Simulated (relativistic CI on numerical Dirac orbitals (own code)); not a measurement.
Forbidden lines of Fr XLIII

These numbers are calculated, not measured: Dirac-Coulomb-Breit CI, separate exchange-only KLI orbitals for each configuration, QED by a radiative potential, unscaled Slater integrals (own radial code, finite nucleus).

Configurations in the expansion (outside the closed core [Ar] 3d10): 4s²4p⁶4d⁹, 4s²4p⁶4d⁸4f, 4s²4p⁵4d¹⁰, 4s4p⁶4d¹⁰, 4s²4p⁵4d⁹4f, 4s4p⁶4d⁹4f, 4s²4p⁶4d⁸5s, 4s²4p⁶4d⁷4f5s, 4s²4p⁶4d⁸5p, 4s²4p⁵4d⁹5s, 4s²4p⁶4d⁸5f, 4s²4p⁶4d⁷5s5p, 4p⁶4d¹⁰4f, 4s²4p⁵4d⁹5d, 4s4p⁶4d⁹5s, 4s²4p⁶4d⁸6p, 4p⁶4d¹⁰5p, 4p⁶4d⁹4f², 4p⁶4d⁸4f³, 4p⁵4d¹⁰4f², 4p⁵4d⁹4f³, 4p⁶4d⁸4f²5s, 4p⁶4d¹⁰5s, 4p⁵4d¹⁰4f5s, 4p⁶4d⁹5s², 4p⁶4d⁸4f5s², 4p⁵4d¹⁰5s², 4p⁵4d⁹4f5s². Double excitations out of closed p, d and f shells are left out; levels of such configurations are missing from the list, as are those of other unlisted configurations, and high levels can miss mixing partners. These lack a partner that the ground configuration has and come out too high: 4s²4p⁶4d⁸5p, 4s²4p⁵4d⁹5s, 4s²4p⁶4d⁸5f, 4s²4p⁵4d⁹5d, 4s²4p⁶4d⁸6p.

```tsv
λ vac (Å)	Lower	Upper	Type	A (s⁻¹)	E lower (eV)	E upper (eV)
40.377	4s²4p⁶4d⁹ ²D5/2 [1]	4s²4p⁶4d⁸4f ⁴F°9/2 [42]	M2	2.55e+04	0.000	307.069
46.017	4s²4p⁶4d⁹ ²D5/2 [1]	4s²4p⁶4d⁸4f ²G°9/2 [17]	M2	1.05e+05	0.000	269.429
46.235	4s²4p⁶4d⁹ ²D5/2 [1]	4s²4p⁶4d⁸4f ²H°9/2 [13]	M2	1.99e+04	0.000	268.163
233.16	4s²4p⁶4d⁸4f ⁴G°9/2 [8]	4s²4p⁶4d⁸4f ²H°9/2 [54]	M1	2.31e+04	260.549	313.724
235.73	4s²4p⁶4d⁸4f ⁴G°9/2 [8]	4s²4p⁶4d⁸4f ²I°11/2 [53]	M1	3.90e+04	260.549	313.146
236.90	4s²4p⁶4d⁸4f ²G°7/2 [11]	4s²4p⁶4d⁸4f ²H°9/2 [58]	M1	2.69e+04	264.769	317.106
241.77	4s²4p⁶4d⁸4f ⁴H°11/2 [10]	4s²4p⁶4d⁸4f ²H°9/2 [54]	M1	3.30e+04	262.443	313.724
244.53	4s²4p⁶4d⁸4f ⁴H°11/2 [10]	4s²4p⁶4d⁸4f ²I°11/2 [53]	M1	1.97e+05	262.443	313.146
253.33	4s²4p⁶4d⁸4f ²H°9/2 [13]	4s²4p⁶4d⁸4f ²H°9/2 [58]	M1	4.77e+04	268.163	317.106
256.80	4s²4p⁶4d⁸4f ²H°11/2 [20]	4s²4p⁶4d⁸4f ⁴G°9/2 [60]	M1	5.21e+04	274.095	322.375
260.24	4s²4p⁶4d⁸4f ⁴F°7/2 [5]	4s²4p⁶4d⁸4f ²G°9/2 [38]	M1	3.81e+04	256.362	304.004
272.13	4s²4p⁶4d⁸4f ²H°9/2 [13]	4s²4p⁶4d⁸4f ²H°9/2 [54]	M1	5.71e+04	268.163	313.724
275.46	4s²4p⁶4d⁸4f ⁴H°13/2 [18]	4s²4p⁶4d⁸4f ⁴G°11/2 [57]	M1	1.45e+05	270.899	315.909
279.89	4s²4p⁶4d⁸4f ⁴I°15/2 [14]	4s²4p⁶4d⁸4f ²K°15/2 [50]	M1	1.82e+05	268.212	312.510
285.32	4s²4p⁶4d⁸4f ⁴G°9/2 [8]	4s²4p⁶4d⁸4f ²G°9/2 [38]	M1	1.19e+05	260.549	304.004
286.55	4s²4p⁶4d⁸4f ⁴F°7/2 [5]	4s²4p⁶4d⁸4f ⁴H°9/2 [35]	M1	5.20e+04	256.362	299.629
288.26	4s²4p⁶4d⁸4f ²H°11/2 [20]	4s²4p⁶4d⁸4f ²H°9/2 [58]	M1	1.67e+05	274.095	317.106
293.47	4s²4p⁶4d⁸4f ⁴H°13/2 [18]	4s²4p⁶4d⁸4f ²I°11/2 [53]	M1	7.08e+04	270.899	313.146
294.51	4s²4p⁶4d⁸4f ²I°13/2 [6]	4s²4p⁶4d⁸4f ²K°13/2 [37]	M1	1.66e+05	259.815	301.913
296.51	4s²4p⁶4d⁸4f ²H°11/2 [20]	4s²4p⁶4d⁸4f ⁴G°11/2 [57]	M1	1.33e+05	274.095	315.909
298.32	4s²4p⁶4d⁸4f ⁴H°11/2 [10]	4s²4p⁶4d⁸4f ²G°9/2 [38]	M1	3.18e+04	262.443	304.004
298.78	4s²4p⁶4d⁸4f ²G°9/2 [17]	4s²4p⁶4d⁸4f ⁴H°11/2 [49]	M1	8.30e+04	269.429	310.926
302.85	4s²4p⁶4d⁸4f ⁴I°15/2 [14]	4s²4p⁶4d⁸4f ⁴I°13/2 [44]	M1	6.25e+05	268.212	309.152
303.44	4s²4p⁶4d⁸4f ⁴G°11/2 [23]	4s²4p⁶4d⁸4f ⁴G°9/2 [60]	M1	3.09e+05	281.515	322.375
304.84	4s²4p⁶4d⁹ ²D5/2 [1]	4s²4p⁶4d⁹ ²D3/2 [2]	M1	5.66e+05	0.000	40.672
309.75	4s²4p⁶4d⁸4f ⁴H°13/2 [18]	4s²4p⁶4d⁸4f ⁴H°11/2 [49]	M1	3.93e+05	270.899	310.926
312.86	4s²4p⁶4d⁸4f ²H°11/2 [20]	4s²4p⁶4d⁸4f ²H°9/2 [54]	M1	9.34e+04	274.095	313.724
316.53	4s²4p⁶4d⁸4f ²I°13/2 [6]	4s²4p⁶4d⁸4f ⁴I°11/2 [34]	M1	6.14e+05	259.815	298.984
317.26	4s²4p⁶4d⁸4f ⁴G°9/2 [8]	4s²4p⁶4d⁸4f ⁴H°9/2 [35]	M1	8.19e+04	260.549	299.629
318.68	4s²4p⁶4d⁸4f ²H°9/2 [13]	4s²4p⁶4d⁸4f ⁴F°9/2 [42]	M1	4.53e+04	268.163	307.069
323.04	4s²4p⁶4d⁸4f ²G°9/2 [22]	4s²4p⁶4d⁸4f ²H°9/2 [58]	M1	1.48e+05	278.725	317.106
324.12	4s²4p⁶4d⁸4f ⁴H°13/2 [18]	4s²4p⁶4d⁸4f ⁴I°13/2 [44]	M1	8.03e+04	270.899	309.152
329.40	4s²4p⁶4d⁸4f ²G°9/2 [17]	4s²4p⁶4d⁸4f ⁴F°9/2 [42]	M1	1.27e+05	269.429	307.069
333.41	4s²4p⁶4d⁸4f ⁴H°11/2 [10]	4s²4p⁶4d⁸4f ⁴H°9/2 [35]	M1	4.82e+05	262.443	299.629
336.63	4s²4p⁶4d⁸4f ²H°11/2 [20]	4s²4p⁶4d⁸4f ⁴H°11/2 [49]	M1	1.01e+05	274.095	310.926
339.30	4s²4p⁶4d⁸4f ⁴H°11/2 [10]	4s²4p⁶4d⁸4f ⁴I°11/2 [34]	M1	2.65e+04	262.443	298.984
345.93	4s²4p⁶4d⁸4f ²H°9/2 [13]	4s²4p⁶4d⁸4f ²G°9/2 [38]	M1	1.36e+05	268.163	304.004
353.67	4s²4p⁶4d⁸4f ²H°11/2 [20]	4s²4p⁶4d⁸4f ⁴I°13/2 [44]	M1	4.70e+04	274.095	309.152
354.26	4s²4p⁶4d⁸4f ²G°9/2 [22]	4s²4p⁶4d⁸4f ²H°9/2 [54]	M1	1.14e+05	278.725	313.724
360.48	4s²4p⁶4d⁸4f ⁴G°11/2 [23]	4s²4p⁶4d⁸4f ⁴G°11/2 [57]	M1	1.35e+05	281.515	315.909
368.17	4s²4p⁶4d⁸4f ²F°7/2 [19]	4s²4p⁶4d⁸4f ⁴F°9/2 [42]	M1	4.30e+04	273.393	307.069
376.01	4s²4p⁶4d⁸4f ²H°11/2 [20]	4s²4p⁶4d⁸4f ⁴F°9/2 [42]	M1	1.00e+05	274.095	307.069
383.97	4s²4p⁶4d⁸4f ²F°7/2 [29]	4s²4p⁶4d⁸4f ⁴G°9/2 [60]	M1	1.21e+05	290.085	322.375
402.27	4s²4p⁶4d⁸4f ²H°9/2 [13]	4s²4p⁶4d⁸4f ⁴I°11/2 [34]	M1	2.72e+04	268.163	298.984
560.20	4s²4p⁶4d⁸4f ⁴G°7/2 [27]	4s²4p⁶4d⁸4f ⁴F°9/2 [42]	M1	8.88e+04	284.936	307.069
```

Terms are leading LS components. Brackets give the number of a level in order of energy, since labels repeat. The list gives strong lines, with weight on those to low levels, among the lowest 400 of 6322 levels, so that lines to higher ones, which can be the strongest, are missing. Levels whose partners in the same complex of configurations lie outside the list can be far off, and so can their lines. Rates are taken at the computed energies, electric ones in the length gauge.

At this charge energies of transitions that change n are usually good to better than 1 %, and those within a shell (Δn = 0) to a few per cent.

LS names give the leading component of a level, which can be under half, so a name can repeat, a term be missing and a line seem to break the LS rules.

Time and hardware: the run behind this took 8.2 s (wall time) on one thread of Arm Neoverse V1. The host was shared, so the time is rough.
